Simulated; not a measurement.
Reactions of C2H4ClIO, SMILES `COC(Cl)I`.

Program: an electronic-structure code. Geometries: PBE0-D4/def2-TZVP. ΔE: electronic, gas phase. CCSD(T)/CBS is the MP2 limit (def2-TZVPP, def2-QZVPP) plus CCSD(T) − MP2 in def2-TZVPP, frozen cores. This one scheme is used for every species. Double bonds are as drawn, so ΔE can hold a change between cis and trans. DFT in def2-TZVPP. def2 core potentials past Kr. For I, Sn outer-core shells are correlated without core-valence functions, which leaves a few kJ/mol of doubt a bond. Each species was taken in one conformer, which may not be the lowest.

```json
{"reaction": "`COC(Cl)I` + `O/C=C\\F` → `CO/C=C/F` + `OC(Cl)I`", "CCSD/CBS(def2) (eV)": "0.08", "ωB97X-V (eV)": "0.06"}
{"reaction": "`COC(Cl)I` + HCl → `ClC(Cl)I` + CH₃OH", "CCSD/CBS(def2) (eV)": "0.25", "ωB97X-V (eV)": "0.31"}
{"reaction": "`COC(Cl)I` + `[SH][SnH]([Cl])[Cl]` → `C[S][SnH]([Cl])[Cl]` + `OC(Cl)I`", "CCSD/CBS(def2) (eV)": "-0.42", "ωB97X-V (eV)": "-0.39"}
{"reaction": "`COC(Cl)I` + CH₄ → `COC(C)Cl` + HI", "CCSD/CBS(def2) (eV)": "-0.37", "ωB97X-V (eV)": "-0.41"}
```

Q: Give the CCSD(T)/CBS values in the same order. (Best estimate.)

A: the program gave: 0.08, 0.26, -0.44, -0.33 eV.

Largest T1 diagnostic: 0.013, for `O/C=C\F`.

Wall times of runs on species here: PBE0-D4/def2-TZVP vibrational analysis (10 runs), 1.5 s to 2.9 min each. They ran on 2 to 4 threads of AMD EPYC 7R13 or Arm Neoverse V1 (where recorded), plus one NVIDIA H100 GPU for one of the runs. Some shared hosts and GPUs; development build.
